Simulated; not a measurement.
Species: As3+. Configuration: [Ar] 3d9.5 4s2 4f0.5 (fractional occupations, a model configuration).

Method: scalar-relativistic Kohn-Sham, PBE, spin-polarised, spherical densities, finite nucleus; open shells are filled with parallel spins first; Fermi nuclear charge, rms radius 4.0968 fm; computed with a radial shooting solver on a logarithmic mesh with Libxc functionals.

Energy parts (hartree):
part                       energy
total                 -2257.50768
kinetic                2301.11582
electron-nucleus      -5393.73339
Hartree                 917.36960
exchange-correlation    -82.25971

Orbitals (lengths in bohr, moments of r in powers of bohr; <r^-3> diverges for s and p1/2; r(90%) holds 90 % of the orbital's charge):
| orbital | occ. | eigenvalue (hartree) | r(90%) | <r^-3> | <r^2> |
|---|---|---|---|---|---|
| 1s up | 1 | -432.3766 | 0.0813 | - | 0.002787 |
| 1s down | 1 | -432.3766 | 0.0813 | - | 0.002786 |
| 2s up | 1 | -56.34148 | 0.314 | - | 0.04848 |
| 2s down | 1 | -56.32522 | 0.314 | - | 0.04847 |
| 2p up | 3 | -49.61223 | 0.289 | 1106 | 0.03846 |
| 2p down | 3 | -49.60008 | 0.289 | 1107 | 0.03844 |
| 3s up | 1 | -8.64013 | 0.888 | - | 0.4082 |
| 3s down | 1 | -8.61370 | 0.888 | - | 0.4086 |
| 3p up | 3 | -6.55382 | 0.937 | 155.4 | 0.4401 |
| 3p down | 3 | -6.52772 | 0.938 | 155.1 | 0.4408 |
| 3d up | 5 | -3.11955 | 1.09 | 17.59 | 0.5379 |
| 3d down | 4.5 | -3.09329 | 1.09 | 17.54 | 0.5407 |
| 4s up | 1 | -1.80180 | 2.46 | - | 3.221 |
| 4s down | 1 | -1.79109 | 2.46 | - | 3.214 |
| 4p up | 0 | -1.35266 | 2.85 | 16.35 | 4.248 |
| 4p down | 0 | -1.34086 | 2.84 | 16.45 | 4.220 |
| 4d up | 0 | -0.75913 | 4.10 | 1.227 | 8.544 |
| 4d down | 0 | -0.74106 | 4.00 | 1.282 | 8.210 |
| 4f up | 0.5 | -0.40581 | 6.56 | 0.02981 | 22.32 |
| 5s up | 0 | -0.71347 | 5.32 | - | 15.82 |
| 5f up | 0 | -0.24248 | 11.4 | 0.01681 | 71.48 |

The highest occupied level is 4f up at -11.043 eV. The configuration is held as typed, so some empty levels lie below it. Spin moment in Bohr magnetons: 1. The spin density at the nucleus is -0.2857 e/bohr^3 (1s -0.0150, 2s -0.6208, 3s 0.3937, 4s -0.0436). The density falls to 0.001 e/bohr^3 at r = 3.56 bohr.

Cost: the calculation behind this needed 0.22 s (wall time) on one thread (processor not recorded).
